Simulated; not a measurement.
System: GaH2Br, charge 0, singlet. GaH2Br (SMILES [Br][GaH2]).
B3LYP-D3(BJ)/def2-TZVP minimum from the program:
```xyz
4

Ga    -0.6206    -0.9799     0.1611
H     -0.0578    -1.9535     1.2387
H     -1.8879    -1.1187    -0.7336
Br     0.6053     0.9557    -0.1571
```

Total energies in cc-pVQZ, 12 correlated electrons, 28 frozen orbitals. Radicals and triplets start from unrestricted determinants; spin-orbit coupling is neglected. Cores are frozen in correlated methods (noble-gas shells, and filled d and f shells in the p block). No relativity. Spin-orbit terms, left out, reach several kcal/mol for Br and I, and more for heavier atoms.

| method | program | energy (Eh) | minus CCSDT(Q) (mEh) |
|---|---|---|---|
| HF | unnamed code | -4496.96917 | 302.39 |
| MP2 | unnamed code | -4497.23199 | 39.58 |
| CCSD | unnamed code | -4497.25947 | 12.10 |
| CCSD(T) | unnamed code | -4497.27035 | 1.21 |
| CCSDT(Q) | unnamed code | -4497.27156 | 0.00 |

Rough core times of the program's runs on a shared machine: CCSD(T) 30 s, CCSDT(Q) 30 min.
